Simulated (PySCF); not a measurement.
EPR parameters of C2H10OPSi2

C₂H₁₀OPSi₂ (doublet state).
Atom-mapped SMILES: `[CH2:1][CH2:2][O:3][SiH2:4][SiH2:5][PH2:6]` (hydrogens: H7, H8 on C1; H9, H10 on C2; H11, H12 on Si4; H13, H14 on Si5; H15, H16 on P6)

Structure used (GFN2-xTB), in Å, numbered top down from 1:
```
atom  x, y, z in Å
C1     2.8105    0.3190   -0.2386
C2     1.6182    0.0359    0.5594
O3     0.9288   -1.0760    0.0769
Si4   -0.5131   -1.6775    0.5080
Si5   -2.1917   -0.0718    0.4713
P6    -1.3453    1.9487   -0.0414
H7     3.5378    1.0188    0.1184
H8     2.9219   -0.1295   -1.2043
H9     1.8816   -0.1173    1.6197
H10    0.9277    0.9174    0.5546
H11   -0.5934   -2.7272   -0.4989
H12   -0.4309   -2.2673    1.8538
H13   -3.2920   -0.4035   -0.4490
H14   -2.8391    0.1723    1.7699
H15   -2.5161    2.4854   -0.5411
H16   -0.9124    1.5815   -1.3026
```

The hyperfine couplings belong to this conformer and change with its torsions.

Method: UKS B3LYP, pcH-1 on C H O P Si, non-relativistic, mean-field spin-orbit, GIAO in PySCF. The structure is a single GFN2-xTB conformer in the gas phase; no vibrational or solvent corrections. The geometry wasn't refined by DFT: couplings that depend on bond lengths, twists or pyramidal angles can differ widely from those at the functional's own minimum. The SCF solution wasn't tested for stability.

| Item | Value |
| --- | --- |
| g1, g2, g3 | 2.00224, 2.00271, 2.00292 |
| g_iso | 2.00262 |
| Form of g | rhombic: the two nearest values differ by 31 % of g3 − g1 |
| ⟨S²⟩ | 0.7537 (exact 0.7500) |
| α and β electrons | 37, 36 |
| Basis functions | 280 |

Isotropic coupling and dipolar principal values T1 to T3, in mT (MHz turned into mT with g_iso):

| atom | isotope | a_iso | of which spin–orbit | T1 | T2 | T3 | Mulliken spin population |
| --- | --- | --- | --- | --- | --- | --- | --- |
| C1 | 13C | 3.14 | 0.00 | -2.91 | -2.89 | 5.80 | 1.07 |
| C2 | 13C | -1.40 | 0.00 | -0.09 | 0.00 | 0.09 | -0.09 |
| O3 | 17O | -0.13 | 0.00 | -0.07 | 0.03 | 0.05 | 0.00 |
| Si4 | 29Si | 0.06 | 0.00 | -0.02 | 0.01 | 0.01 | 0.00 |
| Si5 | 29Si | 0.00 | 0.00 | -0.01 | 0.00 | 0.01 | 0.00 |
| P6 | 31P | 0.91 | 0.00 | -0.06 | -0.02 | 0.07 | 0.00 |
| H7 | 1H | -2.25 | 0.00 | -1.40 | -0.01 | 1.42 | -0.04 |
| H8 | 1H | -2.31 | 0.00 | -1.41 | 0.00 | 1.41 | -0.05 |
| H9 | 1H | 3.51 | 0.00 | -0.18 | -0.16 | 0.34 | 0.04 |
| H10 | 1H | 5.48 | 0.00 | -0.22 | -0.09 | 0.31 | 0.06 |
| H11 | 1H | 0.00 | 0.00 | -0.03 | -0.02 | 0.05 | 0.00 |
| H12 | 1H | -0.01 | 0.00 | -0.03 | -0.03 | 0.06 | 0.00 |
| H13 | 1H | 0.00 | 0.00 | -0.01 | -0.01 | 0.02 | 0.00 |
| H14 | 1H | 0.01 | 0.00 | -0.02 | -0.01 | 0.03 | 0.00 |
| H15 | 1H | 0.23 | 0.00 | -0.02 | -0.02 | 0.03 | 0.00 |
| H16 | 1H | -0.02 | 0.00 | -0.05 | -0.04 | 0.09 | 0.00 |

The largest Mulliken spin populations are on C1 (+1.07) and C2 (-0.09). No atom but C1 exceeds +0.15. The positive populations add up to 1.18 and the negative ones to -0.18, together 2S = 1. The angles at C1 add up to 359.9°, so it is planar; its axial dipolar tensor and the negative couplings of its protons fit spin in a p orbital normal to that plane.

Axes: g3 points within 4° of the C1–H7 bond.

Under fast tumbling the dipolar parts average out, and these isotropic splittings remain: 2 × 1H (H9/H10, I = 1/2, 3 lines) with 4.49 mT, 2 × 1H (H7/H8, I = 1/2, 3 lines) with 2.28 mT, 1 × 31P (P6, I = 1/2, 2 lines) with 0.91 mT and 2 × 1H (H15/H16, I = 1/2, 3 lines) with 0.11 mT.

Class means assume fast exchange of nuclei equivalent by connectivity; if that motion is slow, each nucleus keeps its own coupling. The 1H value of +126.0 MHz is a mean of couplings from 98.5 to 153.5 MHz in this one geometry, not an average over conformers. The 1H value of +3.0 MHz is a mean of couplings from -0.4 to 6.5 MHz in this one geometry, not an average over conformers.

The 13C coupling of C1 (87.9 MHz) shows only in satellite lines or after enrichment, since that isotope makes up about 1.07 % of natural carbon.

The spin density at the nucleus, in bohr⁻³, is negative for C2 (-0.0350), H7/H8 (-0.0143) and Si4 (-0.0018), for instance. A restricted open-shell determinant has no negative spin density anywhere; here it arises because α and β orbitals differ (spin polarisation).

Cost: the PySCF run behind this (16 atoms in its input) took 85 s (wall time) on one thread of Arm Neoverse V2, with a peak memory of 0.96 GiB. The host was shared with other jobs.
